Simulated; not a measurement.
All-electron atom: neutral dubnium in [Rn] 5f14 7s2 7p3 (not the ground configuration). All-electron calculation, scalar-relativistic Kohn-Sham, PBE, spin-unpolarised, spherical densities, finite nucleus; Fermi nuclear charge, rms radius 5.96 fm (estimated from 0.836 A^(1/3) + 0.57 fm). Program: a radial shooting solver on a logarithmic mesh with Libxc functionals. Some entries of the table are withheld. Estimate them.

| orbital | occ. | eigenvalue (eV) | r(max) (bohr) | <r^2> (bohr^2) |
|---|---|---|---|---|
| 1s | 2 | -161638.4 | 0.006214 | 0.0001756 |
| 2s | 2 | -31909.05 | 0.03880 | 0.002575 |
| 2p | 6 | -25012.72 | 0.03476 | 0.002515 |
| 3s | 2 | -8394.226 | 0.1112 | 0.01660 |
| 3p | 6 | -6533.861 | 0.1176 | 0.01901 |
| 3d | 10 | -5243.304 | 0.09689 | 0.01607 |
| 4s | 2 | -2308.713 | 0.2463 | (1) |
| 4p | 6 | -1704.735 | 0.2703 | 0.09123 |
| 4d | 10 | -1212.827 | 0.2727 | 0.09841 |
| 4f | 14 | -731.8145 | 0.2316 | 0.09104 |
| 5s | 2 | -560.5193 | 0.4962 | 0.2971 |
| 5p | 6 | -363.8461 | 0.5605 | 0.3900 |
| 5d | 10 | -191.0945 | 0.6209 | 0.5165 |
| 6s | 2 | -93.6480 | 1.021 | (2) |
| 6p | 6 | -46.1344 | 1.243 | 2.165 |
| 5f | 14 | -33.3082 | 0.7218 | 0.9484 |
| 7s | 2 | -11.0314 | 2.470 | 8.816 |
| 7p | 3 | -3.7133 | 3.428 | (3) |

Answer. 
(1) 4s <r^2> (bohr^2): 0.07467
(2) 6s <r^2> (bohr^2): 1.365
(3) 7p <r^2> (bohr^2): 18.42

Run time: the run behind this took 0.14 s of wall time on one thread (processor not recorded).
